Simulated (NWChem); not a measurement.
System: C2H4GeO2; SMILES [O]1[GeH2][O]C=C1

NWChem input:

```
start job
memory heap 200 mb stack 900 mb global 1100 mb
geometry units angstroms noautoz
  C      0.000000    -0.670289     1.616368
  C      0.000000     0.670289     1.616368
  O      0.000000     1.303421     0.399411
  Ge     0.000000     0.000000    -0.847709
  O      0.000000    -1.303421     0.399411
  H      0.000000    -1.317005     2.493860
  H      0.000000     1.317005     2.493860
  H     -1.292376     0.000000    -1.676489
  H      1.292376     0.000000    -1.676489
end
basis spherical
  * library 6-311g**
end
dft
  xc xpbe96 cpbe96
  iterations 150
  mulliken
end
task dft energy
```

Output (shortened):

```
             Northwest Computational Chemistry Package (NWChem) 7.3.0
             --------------------------------------------------------

 C2V symmetry detected

                             Geometry "geometry" -> ""
                             -------------------------

 Output coordinates in angstroms (scale by  1.889725989 to convert to a.u.)

  No.       Tag          Charge          X              Y              Z
 ---- ---------------- ---------- -------------- -------------- --------------
    1 C                    6.0000     0.00000000    -0.67028900     1.61175791
    2 C                    6.0000     0.00000000     0.67028900     1.61175791
    3 O                    8.0000     0.00000000     1.30342100     0.39480091
    4 Ge                  32.0000     0.00000000     0.00000000    -0.85231909
    5 O                    8.0000     0.00000000    -1.30342100     0.39480091
    6 H                    1.0000     0.00000000    -1.31700500     2.48924991
    7 H                    1.0000     0.00000000     1.31700500     2.48924991
    8 H                    1.0000    -1.29237600     0.00000000    -1.68109909
    9 H                    1.0000     1.29237600     0.00000000    -1.68109909

 Effective nuclear repulsion energy (a.u.)     373.2227408147

      Symmetry information
      --------------------

 Group name             C2v
 Group number             16
 Group order               4
 No. of unique centers     5

  pbe96 is a nonlocal functional; adding pw91lda local functional.

                                 NWChem DFT Module
                                 -----------------

 Summary of "ao basis" -> "ao basis" (spherical)
 ------------------------------------------------------------------------------
       Tag                 Description            Shells   Functions and Types
 ---------------- ------------------------------  ------  ---------------------
 C                          6-311g**                 8       18   4s3p1d
 O                          6-311g**                 8       18   4s3p1d
 Ge                         6-311g**                18       44   8s7p3d
 H                          6-311g**                 4        6   3s1p

      Symmetry analysis of basis
      --------------------------

        a1         57
        a2         15
        b1         26
        b2         42

            General Information
            -------------------
          SCF calculation type: DFT
          Wavefunction type:  closed shell.
          No. of atoms     :     9
          No. of electrons :    64
           Alpha electrons :    32
            Beta electrons :    32
          Charge           :     0
          Spin multiplicity:     1
          Use of symmetry is: on ; symmetry adaption is: on
          Maximum number of iterations: 150
          AO basis - number of functions:   140
                     number of shells:    66
          Convergence on energy requested:  1.00D-06
          Convergence on density requested:  1.00D-05
          Convergence on gradient requested:  5.00D-04

              XC Information
              --------------
          PerdewBurkeErnzerhof Exchange Functional  1.000
            Perdew 1991 LDA Correlation Functional  1.000 local
           PerdewBurkeErnz. Correlation Functional  1.000 non-local

             Grid Information
             ----------------
          Grid used for XC integration:  medium
          Radial quadrature: Mura-Knowles
          Angular quadrature: Lebedev.
          Tag              B.-S. Rad. Rad. Pts. Rad. Cut. Ang. Pts.
          ---              ---------- --------- --------- ---------
          C                   0.70       49          11.0       434
          O                   0.60       49          10.0       434
          Ge                  1.25      112          11.0       590
          H                   0.35       45          12.0       434
          Grid pruning is: on
          Number of quadrature shells:   300
          Spatial weights used:  Erf1

      Superposition of Atomic Density Guess
      -------------------------------------

 Sum of atomic energies:       -2302.15248341

      Non-variational initial energy
      ------------------------------

 Total energy =   -2304.442262
 1-e energy   =   -3947.767453
 2-e energy   =    1270.102450
 HOMO         =      -0.226088
 LUMO         =       0.031393

      Symmetry analysis of molecular orbitals - initial
      -------------------------------------------------

  Numbering of irreducible representations:

     1 a1          2 a2          3 b1          4 b2

  Orbital symmetries:

     1 a1          2 a1          3 b1          4 a1          5 b2
     6 a1          7 b2          8 a1          9 b2         10 a1
    11 a1         12 b1         13 b2         14 a1         15 b2
    16 b1         17 a1         18 a2         19 a1         20 b2
    21 a1         22 b2         23 a1         24 a1         25 b1
    26 a1         27 b2         28 a2         29 b2         30 a1
    31 b1         32 b1         33 b2         34 a1         35 a2
    36 a1         37 a1         38 b2         39 b1         40 a1
    41 b1         42 a1

     ---------------------------------------------
      Total Density - Mulliken Population Analysis
     ---------------------------------------------

    Atom       Charge   Shell Charges
 -----------   ------   -------------------------------------------------------
    1 C    6     5.91   1.10  0.89  0.53  0.80  1.38  0.41  0.70  0.09
    2 C    6     5.91   1.10  0.89  0.53  0.80  1.38  0.41  0.70  0.09
    3 O    8     8.82   1.08  0.91  0.99  1.02  2.23  0.86  1.71  0.01
    4 Ge  32    30.68   0.77  1.19  1.04  0.94  0.86  1.18  0.90  0.30  0.50  5.48  4.50  1.48  0.63  0.58  0.20  8.16  1.81  0.17
    5 O    8     8.82   1.08  0.91  0.99  1.02  2.23  0.86  1.71  0.01
    6 H    1     0.84   0.24  0.45  0.13  0.02
    7 H    1     0.84   0.24  0.45  0.13  0.02
    8 H    1     1.09   0.22  0.55  0.31  0.01
    9 H    1     1.09   0.22  0.55  0.31  0.01

   convergence    iter        energy       DeltaE   RMS-Dens  Diis-err
 ---------------- ----- ----------------- --------- --------- ---------
 d= 0,ls=0.0,diis     1  -2305.3817435769 -2.68D+03  1.26D-02  4.97D+00
 d= 0,ls=0.0,diis     2  -2305.1438063538  2.38D-01  1.29D-02  3.74D+00
 d= 0,ls=0.0,diis     3  -2305.2353807985 -9.16D-02  5.05D-03  3.28D+00
 d= 0,ls=0.0,diis     4  -2305.5077278948 -2.72D-01  9.20D-04  2.83D-02
 d= 0,ls=0.0,diis     5  -2305.5104584857 -2.73D-03  2.73D-04  2.45D-03
  Resetting Diis
 d= 0,ls=0.0,diis     6  -2305.5106395991 -1.81D-04  5.69D-05  9.87D-05
 d= 0,ls=0.0,diis     7  -2305.5106489909 -9.39D-06  4.65D-05  1.59D-05
 d= 0,ls=0.0,diis     8  -2305.5106458355  3.16D-06  2.72D-05  4.40D-05
 d= 0,ls=0.0,diis     9  -2305.5106509892 -5.15D-06  4.27D-06  9.65D-07
 d= 0,ls=0.0,diis    10  -2305.5106510707 -8.15D-08  7.75D-07  6.49D-08

         Total DFT energy =    -2305.510651070693
      One electron energy =    -3949.484472457832
           Coulomb energy =     1378.809577347504
    Exchange-Corr. energy =     -108.058496775103
 Nuclear repulsion energy =      373.222740814738

 Numeric. integr. density =       64.000012086564

                  Occupations of the irreducible representations
                  ----------------------------------------------

                     irrep           alpha         beta
                     --------     --------     --------
                     a1               15.0         15.0
                     a2                2.0          2.0
                     b1                6.0          6.0
                     b2                9.0          9.0

                       DFT Final Molecular Orbital Analysis
                       ------------------------------------

 Vector   30  Occ=2.000000D+00  E=-2.974156D-01  Symmetry=a1
              MO Center=  1.1D-15,  9.4D-13,  7.5D-01, r^2= 3.3D+00
   Bfn.  Coefficient  Atom+Function         Bfn.  Coefficient  Atom+Function
  ----- ------------  ---------------      ----- ------------  ---------------
    44      0.203908  3 O  py               106     -0.203908  5 O  py
    48      0.201965  3 O  py               110     -0.201965  5 O  py
    61     -0.189238  4 Ge s                  8      0.166627  1 C  py
    26     -0.166627  2 C  py                77     -0.164302  4 Ge pz
    40      0.142591  3 O  py               102     -0.142591  5 O  py

 Vector   31  Occ=2.000000D+00  E=-2.939323D-01  Symmetry=b2
              MO Center= -2.3D-15, -9.5D-13,  4.4D-01, r^2= 2.7D+00
   Bfn.  Coefficient  Atom+Function         Bfn.  Coefficient  Atom+Function
  ----- ------------  ---------------      ----- ------------  ---------------
    48      0.293516  3 O  py               110      0.293516  5 O  py
    44      0.288731  3 O  py               106      0.288731  5 O  py
    40      0.199528  3 O  py               102      0.199528  5 O  py
    76     -0.128499  4 Ge py                10      0.118081  1 C  s
    28     -0.118081  2 C  s                 42      0.102640  3 O  s

 Vector   32  Occ=2.000000D+00  E=-1.664567D-01  Symmetry=b1
              MO Center=  1.3D-16,  5.8D-15,  1.0D+00, r^2= 2.6D+00
   Bfn.  Coefficient  Atom+Function         Bfn.  Coefficient  Atom+Function
  ----- ------------  ---------------      ----- ------------  ---------------
    47     -0.250666  3 O  px               109     -0.250666  5 O  px
    11      0.241651  1 C  px                29      0.241651  2 C  px
     7      0.232441  1 C  px                25      0.232441  2 C  px
    43     -0.209208  3 O  px               105     -0.209208  5 O  px
   131     -0.165780  8 H  s                137      0.165780  9 H  s

[...]
```

Level: PBE/6-311G** (spherical d). Geometry: optimised at PBE0/def2-SVP.
